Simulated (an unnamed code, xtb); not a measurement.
One start relaxed at several levels (xtb for GFN2-xTB, else the unnamed code in def2-SVP; the unnamed code runs restricted): Ge(OMe)4 (intended: SMILES C[O][Ge]([O]C)([O]C)[O]C), reference geometry (rough xTB geometry).

```xyz
21

C      1.8323    -1.8430    -1.0468
O      0.5128    -1.4978    -0.6471
Ge     0.0036     0.0047     0.0815
O     -1.6392    -0.2622     0.6003
C     -2.2336    -1.4926     0.9882
O      1.1854     0.3643     1.3138
C      1.3630     1.6101     1.9716
O     -0.0069     1.4204    -0.9468
C     -0.9683     1.7243    -1.9462
H      1.9941    -2.8853    -0.7581
H      2.5857    -1.2162    -0.5634
H      1.9199    -1.7412    -2.1323
H     -2.6220    -1.3809     2.0022
H     -1.5254    -2.3191     0.9574
H     -3.0562    -1.7057     0.3032
H      1.3373     2.4402     1.2656
H      0.5931     1.7611     2.7307
H      2.3429     1.5649     2.4494
H     -1.2097     0.8533    -2.5587
H     -1.8864     2.1014    -1.4914
H     -0.5224     2.4992    -2.5732
```
Charge 0, spin multiplicity 1.

PBE started from a stationary point reached with GFN2-xTB; PBE0 started from a stationary point reached with GFN2-xTB. Bonds are judged by distance (1.2 times the sum of covalent radii, 1.32 for bridging hydrogen, 1.5 where pieces are held stiffly; atoms across a flat four-ring of two O, N, S or halogen bridges, and doubly bridged s-block atoms, are not joined).

| level | first stationary point | lowering from it (kcal/mol) | final structure | C–O bonds (Å) | Ge–O bonds (Å) | C–H bonds (Å) | lowest mode (cm⁻¹) | rough cost (core-s, shared machine) |
|---|---|---|---|---|---|---|---|---|
| GFN2-xTB | minimum | 0.0 | same bonds | 1.420 | 1.748 | 1.090 to 1.091 | 44 | - |
| PBE | minimum | 0.0 | same bonds | 1.424 | 1.781 | 1.110 to 1.114 | 36 | 1000 (from a pre-relaxed start) |
| PBE0 | minimum | 0.0 | same bonds | 1.408 | 1.754 | 1.101 to 1.105 | 39 | 2000 (from a pre-relaxed start) |
